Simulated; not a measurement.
A set of 12 reactions (hydrolysis), with CCSD(T)/CBS values in kJ/mol:

| reaction | ΔE |
| --- | --- |
| `[F][Ta]([F])([F])([F])[Cl]` + H₂O → `[OH][Ta]([F])([F])([F])[F]` + HCl | 1.8 |
| `NB(N)CO` + H₂O → `NB(O)CO` + NH₃ | -20.8 |
| `O[SiH2]C[Si](O)(F)F` + H₂O → `O[Si](O)(F)F` + `C[SiH2]O` | -81.7 |
| `COB[SiH2][SiH3]` + H₂O → `COBO` + `[SiH3][SiH3]` | -146.0 |
| `NC[S][GeH3]` + H₂O → `OC[S][GeH3]` + NH₃ | 19.9 |
| `C=C[SiH](C)O[SiH3]` + H₂O → `C=C[SiH](C)O` + `O[SiH3]` | 26.8 |
| `C=C/C=C\F` + H₂O → `C=C/C=C\O` + H–F | -13.2 |
| `CO[SiH2][S][GeH3]` + H₂O → `O[SiH2][S][GeH3]` + CH₃OH | 4.3 |
| `O[SiH2][AlH][F]` + H₂O → `[OH][AlH][SiH2]O` + H–F | 51.4 |
| `FB(F)C(F)(F)F` + H₂O → `OB(F)F` + `FC(F)F` | -159.7 |
| `[Cl][SnH2][Br]` + H₂O → `[OH][SnH2][Cl]` + HBr | 83.5 |
| `N[BH][SbH2]` + H₂O → `O[BH][SbH2]` + NH₃ | 7.3 |

Calculated with an electronic-structure code (gas phase, PBE0-D4/def2-TZVP geometries, no zero-point term in ΔE). CCSD(T)/CBS is the MP2 limit (def2-TZVPP, def2-QZVPP) plus CCSD(T) − MP2 in def2-TZVPP, frozen cores. This one scheme is used for every species. Double bonds are as drawn, so ΔE can hold a change between cis and trans. Functionals use def2-TZVPP. B3LYP here is the variant with VWN-RPA as its local correlation; programs differ in this. Elements past krypton have def2 core potentials. For Br, Ge, Sb, Sn, Ta outer-core shells are correlated without core-valence functions, which leaves a few kJ/mol of doubt a bond. Scalar relativity is left out up to krypton. One conformer a species, not always the lowest.

Q: Give the mean, mean absolute and largest difference (level minus CCSD(T)/CBS, kJ/mol) for: PBE-D4, B3LYP-D4, ωB97X-V, ωB97M-V, B2PLYP, PBE, r2SCAN, PBE0, B3LYP, CCSD/def2-TZVPP, CCSD(T)/def2-TZVPP, SCS-MP2/def2-QZVPP, HF/CBS(def2), MP2/CBS(def2). (An estimate is asked.)

A: The calculation gave: 
```csv
level,mean,mean absolute,largest
PBE-D4,0.1,4.9,10.7
B3LYP-D4,-2.1,2.7,-6.7
ωB97X-V,-2.6,3.6,-6.8
ωB97M-V,-2.3,3.2,-10.0
B2PLYP,-5.2,5.8,-12.0
PBE,-2.5,4.9,-13.2
r2SCAN,-4.2,4.8,-9.1
PBE0,-2.6,3.1,-9.6
B3LYP,-6.3,7.8,-13.7
CCSD/def2-TZVPP,-3.7,4.2,-8.0
CCSD(T)/def2-TZVPP,-2.9,3.0,-8.2
SCS-MP2/def2-QZVPP,-2.4,2.6,-8.4
HF/CBS(def2),-8.8,12.7,-32.8
MP2/CBS(def2),0.5,2.7,-6.1
```

The largest T1 diagnostic in the set is 0.018, for `[F][Ta]([F])([F])([F])[Cl]` (customary mark 0.02).

CCSD(T)/CBS is a level of theory with its own doubt, and the functionals carry their triple-zeta basis error, so these figures describe this set and don't rank the functionals.

Wall-clock times of runs on species here (2 to 16 atoms): PBE-D4/def2-TZVPP single point (34 runs), 0.2 to 7 s each on 2 to 4 threads, plus one NVIDIA H100 GPU for 3 of the runs; B97M-V/def2-TZVPP single point (27 runs), 0.45 to 19 s each on 2 to 4 threads, plus one NVIDIA H100 GPU for one of the runs; MP2/def2-QZVPP single point (24 runs), 4.3 to 46 s each on 2 to 4 threads, plus one NVIDIA H100 GPU for 3 of the runs; PBE0-D4/def2-TZVP vibrational analysis (27 runs), 0.8 s to 7.6 min each on 2 to 4 threads, plus one NVIDIA H100 GPU for one of the runs. They ran on various AMD EPYC, Arm Neoverse and Intel Xeon processors (where recorded). Some hosts and some GPUs were shared with other jobs. The program was a development build.
